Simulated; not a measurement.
Co tetrapyrazinoporphyrazine (C₂₄H₈CoN₁₆). The state is a doublet with charge 0. Geometry PBE-D4/def2-SVP, basis def2-TZVP.

```csv
run,HOMO (eV),LUMO (eV)
A,-5.81,-4.24
B,-5.68,-3.98
C,-5.77,-5.25
D,-6.18,-3.60
E,-5.66,-5.02
```

Single mean-field runs in def2-TZVP are fitted with def2-universal-jkfit.

HOMO and LUMO are taken over both spins.

Task: The runs used B97M-V, PBE, PBE0, r2SCAN, revPBE. Estimate which is which.

Result: A r2SCAN (0 % exact exchange); B B97M-V (0 % exact exchange); C PBE (0 % exact exchange); D PBE0 (25 % exact exchange); E revPBE (0 % exact exchange). Exact exchange lowers occupied and raises empty levels; among semilocal functionals meta-GGAs tend to open the gap a little, and such runs are hard to tell apart. The gap grows from 0.52 eV (PBE) to 2.58 eV (PBE0).

Cost: 5 timed runs behind this (inputs of 49 atoms) took 15 to 30 s of wall time each (median 20 s), on one NVIDIA H100 GPU, with 4 threads of AMD EPYC 7R13. The hosts and some GPUs were shared, and the program was a development build.
